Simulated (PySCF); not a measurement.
**Gas-phase acidity (ΔG): calculation against experiment**

Computed at ωB97X-D3(BJ)/ma-def2-SVP // PBE0-D3(BJ)/ma-def2-SVP with PySCF (density fitting, grid level 2). ωB97X-D3(BJ) is ωB97X-V with D3(BJ) in place of VV10. Thermal corrections: GFN2-xTB frequencies, unscaled, ideal gas at 298.15 K and 1 bar, quasi-RRHO entropy. These were taken at the GFN2-xTB minima.

```
                                                            molecule  computed / kJ/mol  measured / kJ/mol  difference
                                          N#CC(C#N)c1ccccc1 (C9H6N2)               1308               1316          -8
3-(trifluoromethyl)benzoic acid, O=C(O)c1cccc(C(F)(F)F)c1 (C8H5F3O2)               1362               1361           1
                                 O=C(O)c1ccc(C(F)(F)F)cc1 (C8H5F3O2)               1358               1361          -3
                   3-hydroxybenzoic acid, O=C(O)c1cccc(O)c1 (C7H6O3)               1384               1387          -3
                                         COc1ccc(C(=O)O)cc1 (C8H8O3)               1399               1397           3
                    4'-aminoacetophenone, CC(=O)c1ccc(N)cc1 (C8H9NO)               1460               1439          21
                                      OCc1ccc(C(F)(F)F)cc1 (C8H7F3O)               1480               1484          -5
                                        Cc1ccc(C(F)(F)F)cc1 (C8H7F3)               1518               1505          13
              3-methylbenzotrifluoride, Cc1cccc(C(F)(F)F)c1 (C8H7F3)               1540               1515          25
1,4-bis(trifluoromethyl)benzene, FC(F)(F)c1ccc(C(F)(F)F)cc1 (C8H4F6)               1549               1534          15
                             3-fluoroanisole, COc1cccc(F)c1 (C7H7FO)               1560               1556           4
```

Measured values: NIST Chemistry WebBook, evaluated or the median of agreeing entries. Evaluated proton affinities, basicities and acidities carry uncertainties of about 8 kJ/mol, some more. Mean signed difference 5.8 kJ/mol, mean absolute 9.1 kJ/mol, over these rows.

3-methylbenzotrifluoride: the gap is larger than usual, and may come from another state, site, conformer or species, from the functional or basis, or from an outlying measurement.

Question: What do calculation and experiment give for 2,2,3,3,4,4,4-heptafluoro-1-butanol, `OCC(F)(F)C(F)(F)C(F)(F)F` (C4H3F7O)?

Answer: Computed 1460 kJ/mol, measured 1437 kJ/mol.

Differences come from unrounded values, so a last digit can differ from that of the printed terms.

Cost: 12 timed runs behind this (inputs of 15 to 19 atoms) took 5.9 to 82 min of wall time each (median 18 min), on one thread of various Arm Neoverse and Intel Xeon processors. The hosts were shared with other jobs.
